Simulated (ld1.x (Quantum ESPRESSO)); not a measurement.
# europium (Eu) ultrasoft: all-electron and pseudo phase curves

Eu (Z = 63), ultrasoft, made with ld1.x (Quantum ESPRESSO) 7.5 (PBE, scalar-relativistic). Core [Kr] 4d10 4f6, reference 5s2 5p6 5d1 6s1 6p0 (charge +1). Waves: 5s (bound): rcut 2.40, rcutus 2.55 bohr; 6s (bound): rcut 2.40, rcutus 2.55 bohr; 5p (bound): rcut 2.20, rcutus 2.45 bohr; 6p (bound, empty): rcut 2.20, rcutus 2.45 bohr; 5d (bound): rcut 2.70, rcutus 3.50 bohr; 5d channel at 1.7 Ry: rcut 2.70, rcutus 3.50 bohr; 5f channel at 0.15 Ry: rcut 2.70, rcutus 3.25 bohr. Local part: all-electron potential smoothed inside 2.05 bohr (lloc = -1). Core correction: a·sin(br)/r model core, default radius (core density twice the valence density). Augmentation charge: PSQ, inside the norm-conserving radii.

The phase is arctan(r·u′/u) with u = r·R(r), unwrapped; energies in Ry, scanned from -6 to 5 Ry. A pole is an energy at which the radial function vanishes at the test radius. The pseudo phase is shifted by a multiple of π to meet the all-electron one at the reference energy, and phase errors are pseudo minus all-electron; the curves can meet again beyond the range given. Levels narrower than the energy grid can be missing from the lists of poles.

For each channel, where are the poles, and over which energies does the pseudopotential scatter like the atom?

```csv
channel,radius (bohr),reference energy (Ry),"poles, all-electron","poles, pseudo",unbroken range about the reference energy with phases within 0.05 rad,phase error 1 Ry above the reference energy (rad)
s,3.81,-0.67,"-4.01, 0.21, 4.52","-4.01, 0.21, 4.66",below 1.9,+0.000
p,3.81,-0.42,"-2.40, 1.01","-2.40, 1.01",below 3.0,-0.000
d,3.81,-0.62,"-0.40, 2.54","-0.40, 2.51",below 3.6,-0.011
f,3.81,0.15,"-1.07, 1.51, 4.85","1.39, 4.13",-1.0 to 1.7,-0.027
```

The ghost test of this file was not conclusive. Its overlap operator is not positive definite in a basis up to 400 Ry (lowest eigenvalue p -0.07), so the file is unfit for use: the generalised eigenproblem breaks down once the basis is large enough, and its test numbers describe a broken file.

Phases in the f channel:

```csv
E (Ry),all-electron,pseudo
-6.00,1.464,-1.678
-5.74,1.461,-1.680
-5.48,1.459,-1.683
-5.22,1.456,-1.686
-4.96,1.453,-1.689
-4.70,1.450,-1.692
-4.44,1.446,-1.695
-4.18,1.442,-1.699
-3.92,1.438,-1.703
-3.66,1.433,-1.708
-3.40,1.428,-1.713
-3.14,1.423,-1.719
-2.88,1.416,-1.725
-2.62,1.409,-1.732
-2.36,1.400,-1.741
-2.10,1.390,-1.751
-1.84,1.377,-1.762
-1.58,1.362,-1.777
-1.32,1.340,-1.795
-1.06,-1.722,-1.818
-0.80,-1.843,-1.850
-0.54,-1.892,-1.896
-0.28,-1.969,-1.971
-0.02,-2.114,-2.115
0.24,-2.488,-2.489
0.50,-3.530,-3.552
0.76,-4.277,-4.303
1.02,-4.527,-4.552
1.28,-4.644,-4.674
1.54,-4.720,-4.761
1.80,-4.782,-4.846
2.06,-4.846,-4.972
2.32,-4.934,-5.290
2.58,-5.099,-6.648
2.84,-5.617,-7.460
3.10,-6.989,-7.654
3.36,-7.495,-7.738
3.62,-7.652,-7.789
3.88,-7.728,-7.825
4.14,-7.776,-7.855
4.40,-7.810,-7.881
4.66,-7.837,-7.908
4.92,-7.861,-7.937
```

Run time: the run behind this needed 2.1 s (wall time) on one thread (processor not recorded).
